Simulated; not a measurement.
Compare A (`[NH2][Al]1[CH2][O]1`) with its isomer B (`[NH2][AlH][CH]=O`).

Calculated with an electronic-structure code (gas phase, PBE0-D4/def2-TZVP geometries, no zero-point term in ΔE). CCSD(T)/CBS is the MP2 limit (def2-TZVPP, def2-QZVPP) plus CCSD(T) − MP2 in def2-TZVPP, frozen cores. DFT in def2-TZVPP. B3LYP here is the variant with VWN-RPA as its local correlation; programs differ in this. Each species was taken in one conformer, which may not be the lowest.

Problem. Which isomer does CCSD(T)/CBS put lower? Give the gap. (Best estimate.)

Solution. Computed: A, by 21.4 kJ/mol.

Problem. Give E(B) − E(A) in kJ/mol with PBE0-D4, PBE-D4, B2PLYP, B3LYP, B3LYP-D4, ωB97M-V, LDA (SPW92). (Best estimate.)

Solution. The program gave: PBE0-D4 24.0, PBE-D4 20.5, B2PLYP 16.3, B3LYP 10.7, B3LYP-D4 9.8, ωB97M-V 18.5, LDA (SPW92) 44.4. None reverses the order clearly.

Problem. Does the order hold for the free energy at 298.15 K (harmonic terms from PBE0-D4)? (Best estimate.)

Solution. The calculation gave: Yes: G(B) − G(A) = +4.8 kJ/mol, for one conformer each.

Largest T1 diagnostic: 0.015.

From BLYP to BHLYP (50 % exact exchange), in def2-TZVPP and without D4, E(B) − E(A) moves by +6.0 kJ/mol. In def2-TZVPP, CCSD(T) changes the Hartree–Fock value by +31.4 kJ/mol (the triples alone add +1.6 kJ/mol) and MP2 changes it by +44.5 kJ/mol.

Wall-clock times of runs on species here (8 atoms): PBE-D4/def2-TZVPP single point (2 runs), 2.4 s each; B97M-V/def2-TZVPP single point (2 runs), 9 to 9.5 s each; MP2/def2-QZVPP single point (2 runs), 16 s each; PBE0-D4/def2-TZVP vibrational analysis (2 runs), 96 s each. They ran on 2 threads of Arm Neoverse V1. The hosts were shared, so the times are rough. The program was a development build.
